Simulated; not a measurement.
Calculated with an electronic-structure code (gas phase, PBE0-D4/def2-TZVP geometries, no zero-point term in ΔE). CBS: MP2 limit from def2 TZ/QZ plus the TZ coupled-cluster correction, frozen cores. Functionals use def2-TZVPP. def2 core potentials past Kr. For Ge, Te outer-core shells are correlated without core-valence functions, which leaves a few kJ/mol of doubt a bond. Scalar relativity is left out up to krypton. Each species was taken in one conformer, which may not be the lowest.

Reaction (ligand exchange at a Ge–N bond): `[GeH3][N]1C=C1` + `OC[TeH]` → `[GeH3][O]C[TeH]` + `C1=CN1`

(1) Is it downhill or uphill in electronic energy at CCSD(T)/CBS, and by how much? (An estimate is asked.)

(2) What do these levels give: r2SCAN-D4, PBE0, HF/def2-TZVPP, CCSD/def2-TZVPP, CCSD(T)/def2-TZVPP, CCSD/CBS(def2)? (Best estimate.)

Largest T1 diagnostic among the species: 0.013.

## Answers

(1) Computed: Downhill: ΔE = -0.34 eV.

(2) The program gave: r2SCAN-D4 -0.31, PBE0 -0.30, HF/def2-TZVPP -0.48, CCSD/def2-TZVPP -0.39, CCSD(T)/def2-TZVPP -0.36, CCSD/CBS(def2) -0.36 eV.

In def2-TZVPP, CCSD(T) changes the Hartree–Fock value by +0.12 eV (the triples alone add +0.03 eV) and MP2 changes it by +0.14 eV. From PBE to PBE0 (25 % exact exchange), in def2-TZVPP and without D4, ΔE moves by −0.05 eV.

Wall-clock times of runs on species here (6 to 10 atoms): PBE0-D4/def2-TZVPP single point (4 runs), 0.85 to 3.1 s each; CCSD(T)/def2-TZVPP single point (4 runs), 6.5 s to 1.9 min each. They ran on 2 to 4 threads of various Arm Neoverse and Intel Xeon processors. The hosts were shared with other jobs. The program was a development build.
